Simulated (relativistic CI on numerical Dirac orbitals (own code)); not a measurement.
# Level scheme of Md22+

Computed by Dirac-Coulomb-Breit CI, separate exchange-only KLI orbitals for each configuration, QED by a radiative potential, unscaled Slater integrals (own radial code, finite nucleus).

CI space (outside the closed core [Kr] 4d10 4f14 5s2): 5p6.5d10.6s, 5p6.5d10.5f, 5p6.5d10.6p, 5p6.5d10.6d, 5p6.5d9.6s.5f, 5p6.5d10.6f, 5p6.5d9.6s2, 5p6.5d10.6g, 5p6.5d10.5g, 5p6.5d9.6s.5g, 5p6.5d10.7s, 5p5.5d10.6s.5f. Double excitations out of closed p, d and f shells are left out; levels of such configurations are missing from the list, as are those of other unlisted configurations, and high levels can miss mixing partners.

The lowest level is 5p6.5d10.6s 2S_1/2, with 100 % of that term; Hund's rules for 5p6.5d10.6s give 2S with J = 1/2, in agreement.

| No. | Configuration | Term | J | E (eV) | % | Next component (%) | jj configuration (%) |
| --- | --- | --- | --- | --- | --- | --- | --- |
| 1 | 5p6.5d10.6s | 2S | 1/2 | 0.000 | 100 |  | 6s (100) |
| 2 | 5p6.5d10.5f | 2F° | 5/2 | 11.149 | 100 |  | 5f5/2 (100) |
| 3 | 5p6.5d10.5f | 2F° | 7/2 | 14.795 | 100 |  | 5f7/2 (100) |
| 4 | 5p6.5d10.6p | 2P° | 1/2 | 34.960 | 99 | 1 5p6.5d9.6s.5f 2P° | 6p1/2 (99) |
| 5 | 5p6.5d10.6p | 2P° | 3/2 | 73.122 | 99 | 1 5p6.5d9.6s.5f 2P° | 6p3/2 (99) |
| 6 | 5p6.5d10.6d | 2D | 3/2 | 127.492 | 100 |  | 6d3/2 (100) |
| 7 | 5p6.5d10.6d | 2D | 5/2 | 134.013 | 99 | 1 5p6.5d9.6s2 2D | 6d5/2 (99) |
| 8 | 5p6.5d9.6s2 | 2D | 5/2 | 143.193 | 99 | 1 5p6.5d10.6d 2D | 5d5/2^5 (99) |
| 9 | 5p6.5d9.6s.5f | 4P° | 1/2 | 144.848 | 92 | 6 2P° | 5d5/2^5 6s 5f5/2 (98) |
| 10 | 5p6.5d9.6s.5f | 4P° | 3/2 | 146.577 | 76 | 16 4D° | 5d5/2^5 6s 5f5/2 (86) |
| 11 | 5p6.5d9.6s.5f | 2P° | 1/2 | 148.213 | 76 | 22 4D° | 5d5/2^5 6s 5f5/2 (94) |
| 12 | 5p6.5d9.6s.5f | 4D° | 5/2 | 149.451 | 46 | 35 4P° | 5d5/2^5 6s 5f5/2 (79) |
| 13 | 5p6.5d9.6s.5f | 4H° | 11/2 | 149.737 | 58 | 38 2H° | 5d5/2^5 6s 5f5/2 (94) |
| 14 | 5p6.5d9.6s.5f | 2H° | 9/2 | 150.166 | 49 | 44 4H° | 5d5/2^5 6s 5f5/2 (99) |
| 15 | 5p6.5d9.6s.5f | 2D° | 3/2 | 150.765 | 29 | 25 4F° | 5d5/2^5 6s 5f5/2 (95) |
| 16 | 5p6.5d9.6s.5f | 4F° | 7/2 | 151.341 | 51 | 23 4D° | 5d5/2^5 6s 5f5/2 (89) |
| 17 | 5p6.5d9.6s.5f | 4H° | 13/2 | 151.563 | 100 |  | 5d5/2^5 6s 5f7/2 (100) |
| 18 | 5p6.5d9.6s.5f | 4F° | 5/2 | 152.231 | 39 | 24 2D° | 5d5/2^5 6s 5f5/2 (66) |
| 19 | 5p6.5d9.6s.5f | 4G° | 9/2 | 152.372 | 39 | 25 4F° | 5d5/2^5 6s 5f5/2 (91) |
| 20 | 5p6.5d9.6s.5f | 2G° | 7/2 | 152.923 | 45 | 18 4G° | 5d5/2^5 6s 5f5/2 (92) |
| 21 | 5p6.5d9.6s.5f | 2D° | 3/2 | 153.534 | 50 | 29 2P° | 5d5/2^5 6s 5f7/2 (94) |
| 22 | 5p6.5d9.6s.5f | 2D° | 5/2 | 153.659 | 48 | 37 2F° | 5d5/2^5 6s 5f7/2 (50) |
| 23 | 5p6.5d9.6s.5f | 2H° | 11/2 | 153.853 | 85 | 15 4H° | 5d5/2^5 6s 5f7/2 (94) |
| 24 | 5p6.5d9.6s.5f | 4F° | 9/2 | 155.108 | 55 | 38 2G° | 5d5/2^5 6s 5f7/2 (94) |
| 25 | 5p6.5d9.6s.5f | 4G° | 11/2 | 156.039 | 81 | 19 2H° | 5d5/2^5 6s 5f7/2 (100) |
| 26 | 5p6.5d9.6s.5f | 2F° | 7/2 | 156.497 | 53 | 25 2G° | 5d5/2^5 6s 5f7/2 (98) |
| 27 | 5p6.5d9.6s.5f | 2F° | 7/2 | 157.383 | 50 | 33 4D° | 5d5/2^5 6s 5f7/2 (83) |
| 28 | 5p6.5d9.6s.5f | 2G° | 9/2 | 157.834 | 64 | 20 2H° | 5d5/2^5 6s 5f7/2 (96) |
| 29 | 5p6.5d9.6s.5f | 2F° | 5/2 | 158.036 | 41 | 36 2D° | 5d5/2^5 6s 5f7/2 (94) |
| 30 | 5p6.5d9.6s.5f | 4D° | 1/2 | 160.038 | 73 | 21 2P° | 5d5/2^5 6s 5f7/2 (51) |
| 31 | 5p6.5d9.6s.5f | 4D° | 3/2 | 160.735 | 42 | 38 2D° | 5d5/2^5 6s 5f7/2 (47) |
| 32 | 5p6.5d9.6s2 | 2D | 3/2 | 161.086 | 100 |  | 5d3/2^3 5d5/2^6 (100) |
| 33 | 5p6.5d10.5g | 2G | 7/2 | 161.243 | 100 |  | 5g7/2 (100) |
| 34 | 5p6.5d10.5g | 2G | 9/2 | 161.294 | 100 |  | 5g9/2 (100) |
| 35 | 5p6.5d9.6s.5f | 4H° | 7/2 | 166.719 | 77 | 19 2G° | 5d3/2^3 5d5/2^6 6s 5f5/2 (97) |
| 36 | 5p6.5d9.6s.5f | 2H° | 9/2 | 167.869 | 43 | 38 4H° | 5d3/2^3 5d5/2^6 6s 5f5/2 (94) |
| 37 | 5p6.5d9.6s.5f | 2D° | 3/2 | 168.285 | 46 | 42 4F° | 5d3/2^3 5d5/2^6 6s 5f5/2 (94) |
| 38 | 5p6.5d9.6s.5f | 2D° | 5/2 | 168.315 | 49 | 27 4P° | 5d3/2^3 5d5/2^6 6s 5f5/2 (62) |
| 39 | 5p6.5d9.6s.5f | 4D° | 5/2 | 170.121 | 36 | 29 4F° | 5d3/2^3 5d5/2^6 6s 5f7/2 (63) |
| 40 | 5p6.5d9.6s.5f | 2D° | 3/2 | 171.033 | 33 | 31 2P° | 5d3/2^3 5d5/2^6 6s 5f7/2 (92) |
| 41 | 5p6.5d9.6s.5f | 4G° | 5/2 | 171.395 | 62 | 34 2F° | 5d3/2^3 5d5/2^6 6s 5f5/2 (91) |
| 42 | 5p6.5d9.6s.5f | 2H° | 11/2 | 172.011 | 58 | 27 4H° | 5d3/2^3 5d5/2^6 6s 5f7/2 (99) |
| 43 | 5p6.5d9.6s.5f | 4G° | 7/2 | 172.013 | 45 | 29 2G° | 5d3/2^3 5d5/2^6 6s 5f5/2 (72) |
| 44 | 5p6.5d9.6s.5f | 2H° | 9/2 | 172.501 | 61 | 15 4H° | 5d3/2^3 5d5/2^6 6s 5f7/2 (95) |
| 45 | 5p6.5d9.6s.5f | 2F° | 7/2 | 173.780 | 49 | 28 4D° | 5d3/2^3 5d5/2^6 6s 5f7/2 (76) |
| 46 | 5p6.5d9.6s.5f | 2G° | 9/2 | 174.332 | 51 | 25 4G° | 5d3/2^3 5d5/2^6 6s 5f7/2 (99) |
| 47 | 5p6.5d9.6s.5f | 2F° | 5/2 | 174.869 | 54 | 34 2D° | 5d3/2^3 5d5/2^6 6s 5f7/2 (90) |
| 48 | 5p6.5d9.6s.5f | 2G° | 7/2 | 175.209 | 64 | 25 2F° | 5d3/2^3 5d5/2^6 6s 5f7/2 (93) |
| 49 | 5p6.5d10.7s | 2S | 1/2 | 185.001 | 100 |  | 7s (100) |
| 50 | 5p6.5d10.6f | 2F° | 5/2 | 198.482 | 100 |  | 6f5/2 (100) |
| 51 | 5p6.5d10.6f | 2F° | 7/2 | 200.158 | 100 |  | 6f7/2 (100) |
| 52 | 5p6.5d9.6s.5f | 2P° | 1/2 | 200.683 | 97 | 2 4D° | 5d3/2^3 5d5/2^6 6s 5f5/2 (57) |
| 53 | 5p6.5d9.6s.5f | 2P° | 3/2 | 200.735 | 96 | 1 2D° | 5d3/2^3 5d5/2^6 6s 5f5/2 (58) |
| 54 | 5p6.5d10.6g | 2G | 7/2 | 261.817 | 100 |  | 6g7/2 (100) |
| 55 | 5p6.5d10.6g | 2G | 9/2 | 262.019 | 100 |  | 6g9/2 (100) |
| 56 | 5p6.5d9.6s.5g | 4D | 1/2 | 288.677 | 60 | 40 5p5.5d10.6s.5f 4D | 5d5/2^5 6s 5g7/2 (60) |
| 57 | 5p6.5d9.6s.5g | 4D | 3/2 | 289.615 | 49 | 31 5p5.5d10.6s.5f 4D | 5d5/2^5 6s 5g7/2 (57) |
| 58 | 5p6.5d9.6s.5g | 4D | 5/2 | 292.336 | 49 | 25 5p5.5d10.6s.5f 4D | 5d5/2^5 6s 5g7/2 (41) |
| 59 | 5p6.5d9.6s.5g | 2D | 3/2 | 293.400 | 46 | 26 5p5.5d10.6s.5f 2D | 5d5/2^5 6s 5g7/2 (47) |
| 60 | 5p6.5d9.6s.5g | 4D | 7/2 | 295.841 | 39 | 19 4F | 5d5/2^5 6s 5g9/2 (54) |
| 61 | 5p6.5d9.6s.5g | 2D | 5/2 | 297.346 | 37 | 24 2F | 5d5/2^5 6s 5g9/2 (57) |
| 62 | 5p6.5d9.6s.5g | 4G | 9/2 | 298.901 | 41 | 21 4F | 5d5/2^5 6s 5g7/2 (39) |
| 63 | 5p6.5d9.6s.5g | 4G | 7/2 | 299.100 | 34 | 20 2F | 5d5/2^5 6s 5g7/2 (50) |
| 64 | 5p6.5d9.6s.5g | 4G | 11/2 | 299.394 | 57 | 32 5p5.5d10.6s.5f 4G | 5d5/2^5 6s 5g9/2 (61) |
| 65 | 5p6.5d9.6s.5g | 4G | 5/2 | 299.438 | 32 | 30 2F | 5d5/2^5 6s 5g7/2 (57) |
| 66 | 5p6.5d9.6s.5g | 4I | 15/2 | 299.737 | 100 |  | 5d5/2^5 6s 5g9/2 (100) |
| 67 | 5p6.5d9.6s.5g | 4I | 13/2 | 300.589 | 72 | 25 2I | 5d5/2^5 6s 5g7/2 (61) |
| 68 | 5p6.5d9.6s.5g | 2G | 7/2 | 300.937 | 33 | 27 2F | 5d5/2^5 6s 5g7/2 (55) |
| 69 | 5p6.5d9.6s.5g | 2I | 11/2 | 301.483 | 53 | 43 4I | 5d5/2^5 6s 5g7/2 (98) |
| 70 | 5p6.5d9.6s.5g | 2G | 9/2 | 301.556 | 48 | 23 5p5.5d10.6s.5f 2G | 5d5/2^5 6s 5g9/2 (65) |

Energies count from the lowest computed level; ° marks odd parity. Filled j subshells are mostly left out of the jj labels.

The mean weight of the leading LS term, summed over parents, in these 70 levels is 66 %, and that of the leading jj configuration (from the same eigenvectors) 83 %, so jj coupling describes them better and the LS labels are nominal.

At this charge transitions that keep the count of f electrons are usually good to a few per cent. Levels that differ in their count of f electrons can be misplaced by several ten thousand cm⁻¹, since the correlation energy of f electrons is missing or only estimated; rates across such gaps can be off by orders of magnitude.

LS names give the leading component of a level, which can be under half, so a name can repeat, a term be missing and a line seem to break the LS rules.

Time and hardware: the run behind this took 0.78 s of wall time on one thread of Intel Xeon 6975P-C (Granite Rapids). The host was shared with other jobs, which can slow a run.
